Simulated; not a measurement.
HClSi, SMILES `[SiH]Cl` (charge 0, multiplicity 1).

Z-matrix (Å, degrees):
```
Si
H 1 1.5291
Cl 1 2.0772 2 94.69
```
Charge 0, spin multiplicity 1.

Frozen-core energies in 6-31g from the program at a geometry from PBE0-D3(BJ)/def2-TZVP; the HF reference has <S^2> = 0.00 and the T1 diagnostic is 0.016.

```csv
level,energy (Ha),difference from CCSDTQ (mHa)
HF,-748.91303,104.80
MP2,-748.99502,22.81
CCSD,-749.01509,2.75
CCSD(T),-749.01730,0.53
CCSDT,-749.01774,0.09
CCSDT(Q),-749.01783,0.00
CCSDTQ,-749.01783,0.00
```
